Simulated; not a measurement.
Calculated with an electronic-structure code (gas phase, PBE0-D4/def2-TZVP geometries, no zero-point term in ΔE). CBS: MP2 limit from def2 TZ/QZ plus the TZ coupled-cluster correction, frozen cores. This one scheme is used for every species. DFT in def2-TZVPP. One conformer a species, not always the lowest. Close contacts that the SMILES don't draw, and that count in the energies: H···Al 1.99 Å in `[AlH2][SiH2][SiH]1C[SiH2]1`.

`[AlH2][SiH2][SiH]1C[SiH2]1` + H₂O → `O[SiH2][AlH2]` + `C1[SiH2][SiH2]1`  (formal hydrolysis of the Si–Si bond)

| species | PBE-D4 energy (Eh) |
| --- | --- |
| `[AlH2][SiH2][SiH]1C[SiH2]1` | -1153.79026 |
| H₂O | -76.38027 |
| `O[SiH2][AlH2]` | -609.84102 |
| `C1[SiH2][SiH2]1` | -620.33128 |

(1) Work out ΔE.

Largest T1 diagnostic among the species: 0.014.

Results:

(1) ΔE = (-609.84102) + (-620.33128) − (-1153.79026) − (-76.38027) = -0.00177 Eh = -1.1 kcal/mol. CCSD(T)/CBS gives -6.7 kcal/mol.

The D4 term adds +5.0 kcal/mol with B3LYP and +2.8 kcal/mol with PBE0; it sums over pairs of atoms, weighted by their polarisabilities, and B3LYP, whose exchange is more repulsive, gets the larger term. In def2-TZVPP, CCSD(T) changes the Hartree–Fock value by +15.1 kcal/mol (the triples alone add +2.6 kcal/mol) and MP2 changes it by +15.1 kcal/mol.

B3LYP here is the variant with VWN-RPA as its local correlation; programs differ in this.

Wall-clock times of runs on species here (3 to 14 atoms): PBE-D4/def2-TZVPP single point (4 runs), 0.25 to 3.6 s each on 2 to 4 threads; PBE0-D4/def2-TZVP vibrational analysis (3 runs), 0.8 s to 1.9 min each on 2 threads. They ran on various AMD EPYC and Arm Neoverse processors (where recorded). Some hosts were shared with other jobs. The program was a development build.
